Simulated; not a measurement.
Results of a calculation; reference values are marked as such.
Dispersion coefficients C6 (hartree bohr^6) between ground-configuration atoms and ions, from the Casimir-Polder integral (3/pi) of alpha_A(iw) alpha_B(iw). Code: a radial shooting solver on a logarithmic mesh with Libxc functionals. Model: scalar-relativistic Kohn-Sham, LB94 model potential, spin-polarised, spherical densities, finite nucleus; open shells are filled with parallel spins first (spin-orbit coupling, left out, can overturn this in heavy ions); Fermi nuclear charge, rms radius of each element as measured or else 0.836 A^(1/3) + 0.57 fm. Response by self-consistent Sternheimer equations with the Hartree and adiabatic LDA kernel, the relativistic mass of each level held fixed and spin-orbit coupling left out. For heavy and open-shell atoms this level of theory can miss by tens of per cent.

C6,La2+,Re2+,Zn+,Db,Mn+,Rn+,Tb+,Co
La2+,106.0,,,,,,,
Re2+,87.87,73.14,,,,,,
Zn+,72.72,59.78,52.27,,,,,
Db,261.8,213.7,193.0,724.0,,,,
Mn+,100.4,82.00,74.09,278.0,106.8,,,
Rn+,150.9,124.7,104.4,377.4,144.7,215.7,,
Tb+,188.8,153.5,142.5,543.0,208.7,271.9,416.9,
Co,161.0,130.7,121.2,459.7,176.6,233.0,348.1,294.4

Static polarisabilities (bohr^3): La2+ ([Xe] 5d1) 15.05, Re2+ ([Xe] 4f14 5d5) 11.67, Zn+ ([Ar] 3d10 4s1) 13.55, Db ([Rn] 5f14 6d3 7s2) 59.37, Mn+ ([Ar] 3d5 4s1) 22.47, Rn+ ([Hg] 6p5) 21.44, Tb+ ([Xe] 4f9 6s1) 53.71, Co ([Ar] 3d7 4s2) 39.65. The combination rule 2 Ca Cb / ((alpha_b/alpha_a) Ca + (alpha_a/alpha_b) Cb) gives 205.8 for Re2+-Db, against 213.7 from the integral.

Cost: 8 timed runs behind this took 1.2 to 5.1 s of wall time each (median 2.9 s), on one thread (processor not recorded).
